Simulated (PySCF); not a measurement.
## EPR parameters of [C2H4BF3]-

Species: C₂H₄BF₃ (charge -1 and doublet state).
Structure used (PBE0-D3(BJ)/def2-SVP), in Å, numbered top down from 1:
```
atom  x, y, z in Å
B1    -1.5609    0.2696   -0.0022
C2     0.0220    0.6373    0.0274
C3     0.9927   -0.4980   -0.0163
F4     0.8987   -1.2488   -1.1296
F5     2.2998   -0.0821    0.0106
F6     0.8861   -1.3447    1.0248
H7    -2.0769   -0.1489    1.0339
H8    -2.0524   -0.0593   -1.0817
H9     0.3077    1.2786   -0.8274
H10    0.2924    1.1992    0.9410
```

The hyperfine couplings belong to this conformer and change with its torsions.

Identity: `[BH2-]CC(F)(F)F` [radical] (charge -1).

Computed, not measured: PySCF, UKS B3LYP, IGLO-III on B C F, pcH-1 on H, non-relativistic, mean-field spin-orbit, GIAO. Whether the extra electron is bound in the gas phase wasn't checked; a finite basis holds it in any case. The geometry's basis has no diffuse functions, a weakness for an anion. No stability test was run, so a lower SCF solution isn't excluded.

```
g1, g2, g3                      : 2.00229, 2.00255, 2.00278
g_iso                           : 2.00254
Form of g                       : rhombic: the two nearest values differ by 46 % of g3 − g1
⟨S²⟩                            : 0.7524 (exact 0.7500)
α and β electrons               : 25, 24
HOMO–LUMO gap, α and β orbitals : 3.15, 6.97 eV
Basis functions                 : 250
```

Hyperfine couplings atom by atom, in MHz; T1 to T3 are the principal values of the dipolar part; ρ(0) is the spin density at the nucleus:

| atom | isotope | a_iso | T1 | T2 | T3 | Mulliken spin population | ρ(0) (bohr⁻³) |
| --- | --- | --- | --- | --- | --- | --- | --- |
| B1 | 11B | 81.8 | -33.8 | -33.4 | 67.2 | 1.16 | 0.0570 |
| C2 | 13C | -16.4 | -0.8 | -0.1 | 0.9 | -0.07 | -0.0146 |
| C3 | 13C | 72.6 | -4.3 | -3.8 | 8.0 | 0.00 | 0.0646 |
| F4 | 19F | 27.0 | -6.6 | -2.5 | 9.1 | 0.00 | 0.0064 |
| F5 | 19F | 6.8 | -8.3 | -7.7 | 16.1 | 0.00 | 0.0016 |
| F6 | 19F | 26.6 | -6.6 | -2.5 | 9.1 | 0.00 | 0.0063 |
| H7 | 1H | -34.8 | -18.3 | 3.7 | 14.6 | -0.06 | -0.0078 |
| H8 | 1H | -34.8 | -18.3 | 3.7 | 14.6 | -0.06 | -0.0078 |
| H9 | 1H | 24.4 | -3.8 | -2.5 | 6.2 | 0.01 | 0.0055 |
| H10 | 1H | 23.9 | -3.8 | -2.5 | 6.2 | 0.01 | 0.0053 |

The Mulliken spin populations are largest on B1 (+1.16) and C2 (-0.07). B1 is the only atom above +0.15. The angles at B1 add up to 354.4°, so it is nearly planar; its axial dipolar tensor and the negative couplings of its protons fit spin in a p orbital normal to that plane.

Axes: g2 points within 9° of the B1–C2 bond.

Under fast tumbling the dipolar parts average out, and these isotropic splittings remain: 1 × 11B (B1, I = 3/2, 4 lines) with 2.92 mT, 2 × 1H (H7/H8, I = 1/2, 3 lines) with 1.24 mT, 2 × 1H (H9/H10, I = 1/2, 3 lines) with 0.86 mT and 3 × 19F (F4/F5/F6, I = 1/2, 4 lines) with 0.72 mT.

Means are taken over nuclei equivalent by connectivity, which assumes that they swap fast. The three 19F nuclei of mean +20.1 MHz run from 6.8 to 27.0 MHz in the frozen geometry.

Main isotope only: 11B (natural samples also hold 20 % 10B, magnetic too, which adds its own pattern).

The 13C coupling of C3 (72.6 MHz) shows only in satellite lines or after enrichment, since that isotope makes up about 1.07 % of natural carbon.

β density exceeds α density at some nuclei, such as C2 (-0.0146) and H7/H8 (-0.0078), spin density in bohr⁻³. In a single determinant that takes different orbitals for the two spins, that is spin polarisation.

On an x86-64 server with one thread, no GPU, shared host, this took 52 s.
